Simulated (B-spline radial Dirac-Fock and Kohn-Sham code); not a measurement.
Ds¹³⁺: eigenvalues, ΔSCF and the reference

System: the Ds¹³⁺ ion in the configuration 1s2 2s2 2p6 3s2 3p6 3d10 4s2 4p6 4d10 4f14 5s2 5p6 5d10 5f11 6s2 6p6 (tabulated as the ground configuration, which this calculation does not bear out).

The density-functional columns are spherical, spin-unpolarised Dirac-Kohn-Sham results without Breit or QED terms: −ε is minus the orbital energy of the initial state and ΔSCF the difference of two total energies. The reference in the last column comes from relaxed Dirac-Fock hole states (ΔSCF) with Breit and QED corrections and a finite nucleus. All numbers are from a radial B-spline solver, in eV; a selection of levels is shown. The Kohn-Sham columns are given as differences from the reference. For the 1s level of heavy atoms much of the gap between ΔSCF and the reference is the Breit and QED part, -1414.7 eV here; for other levels the error of the functional can be larger.

```csv
level,LDA −ε − DF,LDA ΔSCF − DF,Dirac-Fock
K (1s),+367.1,+1447.5,181937.8
L1 (2s),-175.3,+43.7,37074.5
L2 (2p1/2),-47.8,+249.5,35999.4
L3 (2p3/2),-166.1,+30.6,26344.7
M1 (3s),-146.1,-76.5,10152.7
M2 (3p1/2),-108.1,-31.4,9647.7
M3 (3p3/2),-120.3,-59.8,7307.4
M4 (3d3/2),-92.8,-19.9,6539.3
M5 (3d5/2),-98.8,-30.5,6133.5
N1 (4s),-93.4,-60.6,3086.5
N2 (4p1/2),-78.3,-44.9,2843.5
N3 (4p3/2),-77.2,-48.4,2176.5
N4 (4d3/2),-60.0,-30.4,1801.6
N5 (4d5/2),-59.7,-31.2,1691.5
O1 (5s),-43.3,-24.5,975.8
O2 (5p1/2),-35.7,-17.1,866.9
O3 (5p3/2),-38.9,-22.2,679.3
O4 (5d3/2),-26.4,-10.3,517.7
O5 (5d5/2),-26.5,-10.8,489.9
"O6,7 (5f)",-12.7,+1.6,296.0
P1 (6s),-15.8,-4.1,351.1
P2 (6p1/2),-9.6,+1.7,306.4
P3 (6p3/2),-8.0,+1.9,257.1
```
